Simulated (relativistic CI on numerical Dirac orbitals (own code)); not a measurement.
## Line list: Forbidden lines, Og75+

Calculated at this level of theory: Dirac-Coulomb-Breit CI, separate exchange-only KLI orbitals for each configuration, model QED (radiative potential, 1s self-energy scaled to tabulated hydrogen-like ionisation energies up to Z = 110 and extrapolated), unscaled Slater integrals (own radial code, finite nucleus).

Configuration list (outside the closed core [Ar] 3d10): 4s²4p⁶4d⁷, 4s²4p⁶4d⁶4f, 4s²4p⁵4d⁸, 4s²4p⁵4d⁷4f, 4s4p⁶4d⁸, 4s²4p⁶4d⁶5s, 4s4p⁶4d⁷4f, 4s²4p⁶4d⁵4f5s, 4s²4p⁶4d⁶5p, 4s²4p⁵4d⁷5s, 4s²4p⁶4d⁵5s5p, 4s²4p⁶4d⁶5f, 4s²4p⁶4d⁶6s, 4p⁶4d⁸4f, 4s4p⁶4d⁷5s, 4p⁶4d⁹, 4p⁵4d¹⁰, 4p⁵4d⁹4f, 4s²4p⁶4d⁵5s², 4s²4p⁶4d⁴4f5s², 4s²4p⁵4d⁵4f5s², 4s4p⁶4d⁵4f5s², 4p⁶4d⁸5s, 4p⁵4d⁹5s, 4p⁵4d⁸4f5s, 4p⁶4d⁷5s², 4p⁶4d⁶4f5s², 4p⁵4d⁸5s², 4p⁵4d⁷4f5s². Double excitations out of closed p, d and f shells are left out; levels of such configurations are missing from the list, as are those of other unlisted configurations, and high levels can miss mixing partners.

```tsv
λ vac (nm)	Lower	Upper	Type	A (s⁻¹)	E lower (Ry)	E upper (Ry)
5.5901	4s²4p⁶4d⁷ ⁴P5/2 [7]	4s²4p⁶4d⁷ ²D5/2 [29]	M1	2.86e+07	15.2382	31.5395
5.7427	4s²4p⁶4d⁷ ²D5/2 [3]	4s²4p⁶4d⁷ ²D3/2 [12]	M1	2.13e+07	1.3013	17.1696
5.8562	4s²4p⁶4d⁷ ²F5/2 [11]	4s²4p⁶4d⁷ ²D5/2 [29]	M1	3.08e+07	15.9789	31.5395
5.8593	4s²4p⁶4d⁷ ⁴F7/2 [4]	4s²4p⁶4d⁷ ²G7/2 [20]	M1	2.57e+07	14.5099	30.0624
5.9304	4s²4p⁶4d⁷ ⁴F5/2 [13]	4s²4p⁶4d⁷ ²D3/2 [70]	M1	1.31e+08	29.4231	44.7890
5.9920	4s²4p⁶4d⁷ ⁴F9/2 [5]	4s²4p⁶4d⁷ ²G7/2 [20]	M1	3.52e+07	14.8543	30.0624
6.0329	4s²4p⁶4d⁷ ⁴P3/2 [15]	4s²4p⁶4d⁷ ²D3/2 [70]	M1	6.68e+07	29.6840	44.7890
6.0414	4s²4p⁶4d⁷ ⁴F9/2 [5]	4s²4p⁶4d⁷ ²H9/2 [16]	M1	5.00e+07	14.8543	29.9381
6.1105	4s²4p⁶4d⁷ ⁴F7/2 [4]	4s²4p⁶4d⁷ ⁴F5/2 [13]	M1	1.38e+08	14.5099	29.4231
6.1347	4s²4p⁶4d⁷ ⁴F9/2 [1]	4s²4p⁶4d⁷ ⁴F9/2 [5]	M1	5.34e+07	0.0000	14.8543
6.1487	4s²4p⁶4d⁶4f ⁴K°13/2 [63]	4s²4p⁶4d⁶4f ⁴L°13/2 [210]	M1	5.09e+07	44.4215	59.2419
6.1881	4s²4p⁶4d⁷ ²P1/2 [8]	4s²4p⁶4d⁷ ⁴P1/2 [19]	M1	8.31e+07	15.2989	30.0251
6.2086	4s²4p⁶4d⁷ ²D5/2 [3]	4s²4p⁶4d⁷ ²F5/2 [11]	M1	2.05e+07	1.3013	15.9789
6.2421	4s²4p⁶4d⁷ ²H11/2 [9]	4s²4p⁶4d⁷ ²H9/2 [16]	M1	3.20e+07	15.3395	29.9381
6.2526	4s²4p⁶4d⁶4f ⁴I°15/2 [33]	4s²4p⁶4d⁶4f ⁴H°13/2 [123]	M1	4.18e+07	35.0135	49.5878
6.2541	4s²4p⁶4d⁷ ⁴P3/2 [6]	4s²4p⁶4d⁷ ⁴P3/2 [15]	M1	7.41e+07	15.1134	29.6840
6.2719	4s²4p⁶4d⁷ ²P3/2 [2]	4s²4p⁶4d⁷ ²P1/2 [8]	M1	6.54e+07	0.7695	15.2989
6.2803	4s²4p⁶4d⁷ ⁴F9/2 [1]	4s²4p⁶4d⁷ ⁴F7/2 [4]	M1	8.97e+07	0.0000	14.5099
6.2982	4s²4p⁶4d⁷ ²P3/2 [2]	4s²4p⁶4d⁷ ⁴P5/2 [7]	M1	2.71e+07	0.7695	15.2382
6.3036	4s²4p⁶4d⁶4f ⁴H°13/2 [31]	4s²4p⁶4d⁶4f ⁴H°11/2 [114]	M1	6.42e+07	34.7260	49.1822
6.3081	4s²4p⁶4d⁷ ⁴P5/2 [7]	4s²4p⁶4d⁷ ⁴P3/2 [15]	M1	6.90e+07	15.2382	29.6840
6.3144	4s²4p⁶4d⁶4f ⁴H°13/2 [31]	4s²4p⁶4d⁶4f ⁴H°13/2 [113]	M1	2.90e+07	34.7260	49.1575
6.3415	4s²4p⁶4d⁷ ²D3/2 [12]	4s²4p⁶4d⁷ ²D5/2 [29]	M1	2.46e+07	17.1696	31.5395
6.3530	4s²4p⁶4d⁷ ²P3/2 [2]	4s²4p⁶4d⁷ ⁴P3/2 [6]	M1	4.50e+07	0.7695	15.1134
6.3682	4s²4p⁶4d⁷ ⁴P3/2 [6]	4s²4p⁶4d⁷ ⁴F5/2 [13]	M1	1.93e+07	15.1134	29.4231
6.4501	4s²4p⁶4d⁶4f ⁴I°15/2 [33]	4s²4p⁶4d⁶4f ⁶H°15/2 [112]	M1	5.30e+07	35.0135	49.1415
6.5386	4s²4p⁶4d⁷ ²D5/2 [3]	4s²4p⁶4d⁷ ⁴P5/2 [7]	M1	2.84e+07	1.3013	15.2382
6.5976	4s²4p⁶4d⁷ ²D5/2 [3]	4s²4p⁶4d⁷ ⁴P3/2 [6]	M1	5.14e+07	1.3013	15.1134
6.6292	4s²4p⁶4d⁶4f ⁴H°13/2 [31]	4s²4p⁶4d⁶4f ⁶G°13/2 [106]	M1	3.67e+07	34.7260	48.4724
6.8990	4s²4p⁶4d⁷ ²D5/2 [3]	4s²4p⁶4d⁷ ⁴F7/2 [4]	M1	1.09e+07	1.3013	14.5099
```

Terms are leading LS components. Brackets give the number of a level in order of energy, since labels repeat. The list gives strong lines, with weight on those to low levels, among the lowest 400 of 10512 levels, so that lines to higher ones, which can be the strongest, are missing. Levels whose partners in the same complex of configurations lie outside the list can be far off, and so can their lines. Rates are taken at the computed energies, electric ones in the length gauge.

At this charge energies of transitions that change n are usually good to better than 1 %, and those within a shell (Δn = 0) to a few per cent.

LS names give the leading component of a level, which can be under half, so a name can repeat, a term be missing and a line seem to break the LS rules.

Time and hardware: the run behind this took 21 s on one thread of Arm Neoverse N1. The host was shared with other jobs.
